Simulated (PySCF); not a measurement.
## Static response to an electric field

Species: SiH(NMeEt)3, C9H25N3Si.
Geometry (PBE0-D3(BJ)/def2-SVP, Å), atoms numbered from 1 in this order:
```
atom  x, y, z in Å
Si1    0.0041   -0.0360    0.2495
H2    -0.0735   -0.1905    1.7393
N3     1.6707   -0.0968   -0.2247
C4     2.1565   -0.8428   -1.3542
C5     2.6462    0.6881    0.4998
C6     3.6361   -0.1345    1.3138
H7     2.6075   -0.1856   -2.1256
H8     2.9223   -1.5914   -1.0772
H9     1.3237   -1.3871   -1.8228
H10    3.1998    1.3449   -0.2029
H11    2.1060    1.3733    1.1769
H12    4.3467    0.5180    1.8447
H13    3.1063   -0.7477    2.0591
H14    4.2238   -0.8121    0.6758
N15   -0.6891    1.4894   -0.1966
C16   -0.0908    2.4105   -1.1250
C17   -1.9714    1.8697    0.3542
C18   -1.9139    3.0233    1.3468
H19   -0.7488    2.6048   -1.9961
H20    0.1442    3.3916   -0.6703
H21    0.8524    1.9923   -1.5048
H22   -2.6729    2.1231   -0.4673
H23   -2.4099    0.9867    0.8516
H24   -2.9184    3.2650    1.7276
H25   -1.2726    2.7647    2.2036
H26   -1.5074    3.9361    0.8849
N27   -0.8911   -1.3346   -0.4682
C28   -1.7328   -1.1826   -1.6248
C29   -0.7713   -2.6721    0.0698
C30   -2.0208   -3.1756    0.7807
H31   -1.3786   -1.7923   -2.4807
H32   -2.7831   -1.4712   -1.4319
H33   -1.7385   -0.1299   -1.9426
H34   -0.4941   -3.3786   -0.7391
H35    0.0761   -2.6885    0.7772
H36   -1.8730   -4.1982    1.1619
H37   -2.2689   -2.5217    1.6311
H38   -2.8911   -3.1965    0.1072
```

Level: CAM-B3LYP/def2-SVPD (PySCF), static field, nuclei fixed, core orbitals frozen in the response. The polarisability tensor in these axes (au):

```
x   167.07   0.33   0.65
y     0.33 166.05   1.61
z     0.65   1.61 147.23
```

Q: Diagonalise the tensor; give its mean and Δα, where Δα² is half the sum of the squared differences of the eigenvalues.

A: Principal values 147.07, 166.04 and 167.23 au; mean 160.12 au = 23.73 Å³ = 26.40 × 10⁻⁴⁰ C²·m²/J; Δα = 19.59 au (12 % of the mean).

Q: What is the dipole moment, and where does it point?

A: (0.02, 0.05, -0.52) D, 0.53 D in size, pointing from the negative to the positive side. Measured along this direction, the outermost atoms are H13, H25 and H37 at the negative end and H31, H19 and H7 at the positive end.

Q: Rayleigh depolarisation ratio (linearly polarised light, static tensor)?

A: ρ = 3Δα²/(45ᾱ² + 4Δα²) = 1151.1/(1153669 + 1534.8) = 0.000996.

Q: Traceless (Buckingham) quadrupole moment about the centre of nuclear charge: eigenvalues?

A: -2.39, 1.01, 1.38 D·Å. The values depend on the origin, since the dipole doesn't vanish. The electronic extent ⟨r²⟩ about the same centre is 3461 bohr², a root-mean-square distance of 2.92 Å for the 114 electrons.

Q: Molar refractivity from α?

A: Lorentz–Lorenz: R = (4π/3)N_A α = 2.5225 cm³/(mol·Å³) × 23.73 Å³ = 59.9 cm³/mol, in the limit of long wavelengths.

Q: Give the principal axes and the span of the nuclei along them.

A: Largest value along (0.94, 0.34, 0.06), where the nuclei span 8.16 Å; middle along (-0.34, 0.94, 0.07), 7.48 Å; least along (-0.03, -0.08, 1.00), 4.29 Å. The response follows the extents in order.

One conformer (not necessarily the lowest) at the PBE0-D3(BJ)/def2-SVP geometry, without solvent, vibrations or thermal averaging.

Cost: the TDDFT CAM-B3LYP/def2-SVPD run behind this (38 atoms in its input) took 3.4 min on 2 threads of AMD EPYC 9R45, with a peak memory of 4.3 GiB. The host was shared with other jobs, which can slow a run.
